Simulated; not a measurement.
Two isomers of C2H9FSi2: A = `C[SiH](C)[SiH2]F`, B = `C[SiH2][SiH](C)F`.

Gas-phase electronic energies from the program, PBE0-D4/def2-TZVP geometries. CCSD(T)/CBS is the MP2 limit (def2-TZVPP, def2-QZVPP) plus CCSD(T) − MP2 in def2-TZVPP, frozen cores. Functionals use def2-TZVPP. B3LYP here is the variant with VWN-RPA as its local correlation; programs differ in this. One conformer a species, not always the lowest.

(1) Which is lower in electronic energy at CCSD(T)/CBS, and by how much? (Best estimate.)

(2) Give E(B) − E(A) in kcal/mol with PBE-D4, B3LYP, BLYP-D4, ωB97M-V, CCSD(T)/def2-TZVPP, LDA (SPW92), PBE0-D4. (Estimate.)

(3) Does the order hold for the free energy at 298.15 K (harmonic terms from PBE0-D4)? (An estimate is asked.)

Largest T1 diagnostic: 0.011.

Answers

(1) The calculation gave: B, by 1.9 kcal/mol.

(2) The program gave: PBE-D4 -2.1, B3LYP -2.3, BLYP-D4 -1.9, ωB97M-V -2.1, CCSD(T)/def2-TZVPP -2.0, LDA (SPW92) -2.6, PBE0-D4 -2.1. None reverses the order clearly.

(3) The calculation gave: Yes: G(B) − G(A) = -2.1 kcal/mol, for one conformer each. Modes under 60 cm⁻¹, often nearly free rotors, make the harmonic entropy too high.

Leaving LDA and LC-ωPBE aside and taking each functional with its dispersion term where it has one, the values, not all of them listed here, spread over 0.6 kcal/mol, from B97M-V to BLYP-D4.

Wall times of runs on species here (14 atoms): LC-wPBE/def2-TZVPP single point, 1.8 s; PBE0-D4/def2-TZVPP single point (2 runs), 1.9 to 7.5 s each; MP2/def2-QZVPP single point (2 runs), 14 to 56 s each; CCSD(T)/def2-TZVPP single point (2 runs), 4.3 to 24 min each. They ran on 4 threads of AMD EPYC 9R45 or Arm Neoverse N1. The hosts were shared, so the times are rough. The program was a development build.
